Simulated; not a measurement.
Reaction (cleavage of the Al–Si bond): `[AlH2][SiH]([SiH3])[SiH3]` + `CCN` → `CC[NH][AlH2]` + `[SiH3][SiH2][SiH3]`

Program: an electronic-structure code. Geometries: PBE0-D4/def2-TZVP. ΔE: electronic, gas phase. CCSD(T)/CBS is the MP2 limit (def2-TZVPP, def2-QZVPP) plus CCSD(T) − MP2 in def2-TZVPP, frozen cores. DFT in def2-TZVPP. B3LYP here is the variant with VWN-RPA as its local correlation; programs differ in this. Each species was taken in one conformer, which may not be the lowest.

(1) Is it downhill or uphill in electronic energy at CCSD(T)/CBS, and by how much? (An estimate is asked.)

(2) What do these levels give: B3LYP-D4, ωB97X-V, B2PLYP, r2SCAN, CCSD/def2-TZVPP, CCSD(T)/def2-TZVPP? (Estimate.)

Largest T1 diagnostic among the species: 0.014.

## Answers

(1) Computed: Downhill: ΔE = -0.81 eV.

(2) The calculation gave: B3LYP-D4 -0.85, ωB97X-V -0.82, B2PLYP -0.89, r2SCAN -0.79, CCSD/def2-TZVPP -0.84, CCSD(T)/def2-TZVPP -0.82 eV.

In def2-TZVPP, CCSD(T) changes the Hartree–Fock value by +0.10 eV (the triples alone add +0.02 eV) and MP2 changes it by +0.05 eV.

Wall times of runs on species here (10 to 13 atoms): PBE0-D4/def2-TZVPP single point (4 runs), 1.2 to 4.5 s each; CCSD(T)/def2-TZVPP single point (4 runs), 15 s to 10 min each. They ran on 2 to 4 threads of various Arm Neoverse and Intel Xeon processors (where recorded). Some hosts were shared, so the times are rough. The program was a development build.
